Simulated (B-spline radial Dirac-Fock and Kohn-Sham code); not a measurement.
# X-ray lines that fill the 2p1/2 vacancy in Am

System: the Am atom in the configuration 1s2 2s2 2p6 3s2 3p6 3d10 4s2 4p6 4d10 4f14 5s2 5p6 5d10 5f7 6s2 6p6 7s2.

The run's input, task.json:

```json
{"items": [{
  "Z": 95,
  "q": 0,
  "cfg": [[1, 0, 2], [2, 0, 2], [2, 1, 6], [3, 0, 2], [3, 1, 6], [3, 2, 10], [4, 0, 2], [4, 1, 6], [4, 2, 10], [4, 3, 14], [5, 0, 2], [5, 1, 6], [5, 2, 10], [5, 3, 7], [6, 0, 2], [6, 1, 6], [7, 0, 2]],
  "A": 243,
  "rrms": 5.9048,
  "do": ["binding", "quiet", "decay"],
  "holes": ["K", "L1", "L2", "L3", "M1", "M2", "M3", "M4", "M5", "N1", "N2", "N3", "N4", "N5", "N6", "N7"]
}]}
```

Run with: `python xray_run.py task.json out`

These are calculated numbers from a B-spline atomic structure program; the model is one-electron (LDA, Dirac) transition rates at Dirac-Fock energies.

| line | multipole | energy (eV) | width (meV) | share (%) | tabulated share (%) |
| --- | --- | --- | --- | --- | --- |
| L2-M1 | E1 | 16810.4 | 105 | 2.10 | 2.16 |
| L2-M3 | E2 | 18241.6 | 5.70 | 0.115 | – |
| L2-M4 | E1 | 18851.4 | 3760 | 75.7 | 75.6 |
| L2-N1 | E1 | 21322.6 | 28.9 | 0.582 | 0.593 |
| L2-N3 | E2 | 21779.1 | 1.76 | 0.0354 | – |
| L2-N4 | E1 | 22062.4 | 870 | 17.5 | 17.6 |
| L2-N6 | E2 | 22487.8 | 5.95 | 0.120 | – |
| L2-O1 | E1 | 22577.6 | 7.76 | 0.156 | – |
| L2-O4 | E1 | 22826.9 | 179 | 3.60 | 3.57 |
| L2-P1 | E1 | 22895.4 | 1.57 | 0.0316 | – |

The listed lines hold 100.0 % of the radiative rate. The radiative width is 4.97 eV in the length form and 5.10 eV in the velocity form; the two differ because the transition energies are not eigenvalue differences of the potential that gave the orbitals. Tabulated shares: Scofield radiative rates as tabulated in xraylib 4.2.
